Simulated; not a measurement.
Ionisation of the lawrencium ion Lr81+, [Ar] 3d4, to [Ar] 3d3 as the strength of local exchange is varied. Calculated with a radial shooting solver on a logarithmic mesh with Libxc functionals: Dirac Kohn-Sham, Slater X-alpha exchange (alpha = 2/3 is LDA exchange), no correlation, spin-unpolarised, spherical densities, finite nucleus; open shells are shared between the two j in proportion to 2j + 1; Fermi nuclear charge, rms radius 5.95 fm (estimated from 0.836 A^(1/3) + 0.57 fm).

alpha  E(Lr81+) (hartree)  exchange (hartree)  IE (eV)  -e of the level emptied (eV)  <r> of it (bohr)
0.598         -29734.1061           -272.7183  11257.8               11011.8 (3d5/2)            0.1145
0.6           -29735.0183           -273.6368  11258.5               11012.5 (3d5/2)            0.1145
0.667         -29765.5865           -304.4346  11282.5               11036.2 (3d5/2)            0.1144
0.694         -29777.9119           -316.8594  11292.3               11045.8 (3d5/2)            0.1144
0.865         -29856.0644           -395.7334  11353.8               11106.5 (3d5/2)            0.1140
?             -29779.2816           -318.2404  11293.3               11046.9 (3d5/2)            0.1143

Which alpha was used in the last row?

Answer. alpha = 0.697. NIST Atomic Spectra Database: 11470 +/- 160 eV (theoretical). The central value is not met in this range of alpha. Spin polarisation and multiplet splitting are left out, so open shells lie too high by an amount that depends on their filling. Sharing an open shell by 2j + 1 raises it above the true ground level by a part of the spin-orbit splitting, which enters the differences from NIST.

Beside tabulated values, note that spin-unpolarised runs miss the spin-polarisation part of the exchange energy of open shells.

Timing: 12 timed runs behind this took 0.04 s of wall time each, on one thread (processor not recorded).
